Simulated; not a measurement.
Cost and result for the atomization energy of C$_{7}$H$_{9}$N, SMILES `Cc1cccc(C)n1` (17 atoms, 17 bonds).

Z-matrix (Å, degrees):
```
C
C 1 1.497
H 1 1.089 2 109.7
H 1 1.093 2 111.1 3 120.5
H 1 1.093 2 111.0 3 -120.3
N 2 1.332 1 117.0 3 1.2
C 2 1.392 1 121.0 3 -178.9
C 6 1.332 2 119.3 1 179.9
C 7 1.383 2 118.8 1 -179.9
H 7 1.084 2 120.2 1 0.1
C 8 1.497 6 117.0 2 179.9
C 8 1.392 6 122.0 2 0.0
H 9 1.085 7 120.5 2 180.0
H 11 1.089 8 109.7 6 0.7
H 11 1.093 8 111.0 6 -119.7
H 11 1.093 8 111.1 6 121.1
H 12 1.084 8 120.2 6 -180.0
```

Total charge 0; spin multiplicity 1. All single points use the PBE0-D4/def2-TZVP geometry. Program: an electronic-structure code. All runs use 2 threads of an AMD EPYC 7R13 on a shared host and a share of an NVIDIA H100 80 GB. Times are those of one run each, without the atoms' runs, and a repeat can differ threefold. Electronic energies, without spin–orbit coupling; frozen cores. CCSD(T)/CBS adds CCSD(T) − MP2 in def2-TZVPP to the MP2 limit, and its time is that of the two runs behind it. T1 = 0.012; the RHF reference is unstable towards UHF. B3LYP takes the VWN-RPA correlation (the form of Gaussian; ORCA's B3LYP/G).

CCSD(T)/CBS is a level of theory with its own doubt, some kJ/mol a heavy atom from the limit and from the frozen cores, so smaller differences don't rank the functionals.

```csv
level,functions,wall time
revPBE-D4/def2-TZVPP,374,5.5 s
B3LYP-D4/def2-TZVPP (with forces),374,6 s
B2PLYP/def2-TZVPP,374,6 s
CCSD(T)/def2-SVP,157,6.5 s
CAM-B3LYP-D4/def2-TZVPP,374,7.5 s
r2SCANh-D4/def2-TZVPP,374,7.5 s
BLYP-D4/def2-TZVPP,374,8 s
r2SCAN-D4/def2-TZVPP (with forces),374,8 s
PBE-QIDH/def2-TZVPP,374,8 s
MP2/def2-QZVPP,726,11 s
ωB97M-V/def2-TZVPP (with forces),374,12 s
CCSD(T)/def2-TZVPP,374,23 s
CCSD(T)/CBS(def2),–,34 s
```

Question: What atomization energy does each give, and how far from CCSD(T)/CBS? (An estimate is asked.)

Answer: the program gave:
| level | atomization (kcal/mol) | difference from CCSD(T)/CBS | per bond |
| --- | --- | --- | --- |
| revPBE-D4/def2-TZVPP | 1855.1 | 24.6 | 1.4 |
| B3LYP-D4/def2-TZVPP (with forces) | 1843.1 | 12.6 | 0.7 |
| B2PLYP/def2-TZVPP | 1824.0 | -6.5 | -0.4 |
| CCSD(T)/def2-SVP | 1764.2 | -66.3 | -3.9 |
| CAM-B3LYP-D4/def2-TZVPP | 1847.1 | 16.6 | 1.0 |
| r2SCANh-D4/def2-TZVPP | 1835.6 | 5.1 | 0.3 |
| BLYP-D4/def2-TZVPP | 1844.1 | 13.6 | 0.8 |
| r2SCAN-D4/def2-TZVPP (with forces) | 1846.7 | 16.2 | 1.0 |
| PBE-QIDH/def2-TZVPP | 1841.8 | 11.3 | 0.7 |
| MP2/def2-QZVPP | 1856.3 | 25.8 | 1.5 |
| ωB97M-V/def2-TZVPP (with forces) | 1842.3 | 11.8 | 0.7 |
| CCSD(T)/def2-TZVPP | 1787.2 | -43.3 | -2.5 |
| CCSD(T)/CBS(def2) | 1830.5 | 0.0 | 0.0 |

From BLYP to BHLYP (50 % exact exchange), in def2-TZVPP and without D4, the atomization energy moves by −47.6 kcal/mol: exact exchange takes away binding that semilocal exchange gives to molecules. Leaving LDA and LC-ωPBE aside and taking each functional with its dispersion term where it has one, the values, not all of them listed here, spread over 115.6 kcal/mol, from BHLYP-D4 to PBE-D4. LDA lies +228.6 kcal/mol from PBE without D4, its usual overbinding. At CCSD(T), def2-SVP lies −66.2 kcal/mol from the extrapolated value and def2-TZVPP −43.3 kcal/mol: correlation converges slowly with the basis, and small sets miss more of it in the bonded molecule than in its fragments.
